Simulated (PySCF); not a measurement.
Ligand exchange on a metal centre used in film growth or etching (Hf Cl-OCH3). Gas-phase values, no solvent. One relaxed conformer stands for each flexible species; it need not be the lowest.

The HOMO from two functionals at the same geometries (BP86-D3(BJ)/def2-SVP), both in PySCF: PBE-D3(BJ)/def2-TZVP and B3LYP-D3(BJ)/def2-TZVP. B3LYP has the VWN-RPA correlation part, as in Gaussian. 

```tsv
species	PBE-D3(BJ)/def2-TZVP (eV)
0 of 4 Cl replaced by OCH3 ([Hf(Cl)4])	-8.32
1 of 4 Cl replaced by OCH3 ([Hf(Cl)3(OCH3)])	-7.65
3 of 4 Cl replaced by OCH3 ([Hf(Cl)(OCH3)3])	-6.47
```

What does B3LYP-D3(BJ)/def2-TZVP give for each?


- 0 of 4 Cl replaced by OCH3 ([Hf(Cl)4]): -9.42
- 1 of 4 Cl replaced by OCH3 ([Hf(Cl)3(OCH3)]): -8.85
- 3 of 4 Cl replaced by OCH3 ([Hf(Cl)(OCH3)3]): -7.75
Over these rows, drawn at random from the members with no instability flagged (it was tested for open shells, ions and some series alone), PBE minus B3LYP-D3(BJ): mean +1.19 eV, from +1.10 eV to +1.29 eV.
